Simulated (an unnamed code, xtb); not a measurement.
## C7H4N2: 4 structures ranked

4 gas-phase structures of C7H4N2, from a drawn sample of its isomers (lower ones may exist). Each was relaxed with GFN2-xTB:

A. `N#CC#Cc1cc[nH]c1`, a singlet
B. `CC#C/C(C#N)=C\C#N`, a singlet
C. `C#Cc1cn(C#C)cn1`, a singlet
D. `C#Cn1cccc1C#N`, a singlet

Which do you expect lowest at r2SCAN-D4/def2-SVP, and how would the others follow?

Calculated order at r2SCAN-D4/def2-SVP: A (0.0), D (88.3), B (126.2), C (222.5) kJ/mol.

Energies above the lowest of each column, in kJ/mol; the last columns are at B3LYP/def2-SVP geometries and were run for some of them only (a dash: not run or not comparable):

```
structure  GFN2-xTB  HF/STO-3G  r2SCAN-D4/def2-SVP  B3LYP/def2-SVP  CCSD(T)/def2-SVP + ΔMP2/def2-TZVPP
        A       0.0        0.0                 0.0             0.0                                 0.0
        D       7.8       57.3                88.3            82.7                                69.2
        B     155.8       69.0               126.2           101.2                                68.4
        C      77.0      226.4               222.5               –                                   –
```

Every level run on A puts it lowest or level with the lowest. CCSD(T)/def2-SVP + ΔMP2/def2-TZVPP orders those it was run on as A (0.0), B (68.4), D (69.2) kJ/mol. Less than 1 kcal/mol parts B and D, so the order within that pair means little. Frequencies (GFN2-xTB) were run for A, B, D alone. ΔMP2 is the change of the MP2 energy from the smaller to the larger basis.

Over these structures GFN2-xTB departs from r2SCAN-D4/def2-SVP by 63.9 kJ/mol on average once a common shift is removed. The r2SCAN-D4/def2-SVP energy: about 1.9 s on a shared host (unnamed code).

Hardware for the timed runs behind this: 4 threads of Arm Neoverse V1. The machines were shared, and the unnamed code was a development build.
